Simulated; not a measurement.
Question: Coulomb parameter of the 5d shell of the lutetium ion Lu+ in the model configuration [Xe] 4f14 5d1 6s1, as a second difference U = [E(n + 0.25) + E(n - 0.25) - 2 E(n)] / (0.25)^2 with all orbitals relaxed. "Bare": the charge of the atom changes with n. "Screened": the 6s shell takes up the change at fixed total charge, which measures U(5d,5d) + U(6s,6s) - 2 U(5d,6s). All-electron calculation, scalar-relativistic Kohn-Sham, PBE, spin-unpolarised, spherical densities, point nucleus. Program: a radial shooting solver on a logarithmic mesh with Libxc functionals. Estimate both.

Answer: U(bare) = 7.888 eV, U(screened by 6s) = 0.416 eV, against the Slater integral F0(5d,5d) = 9.940 eV with frozen orbitals.

Run times: 5 timed runs behind this needed 0.14 s of wall time each, on one thread (processor not recorded).
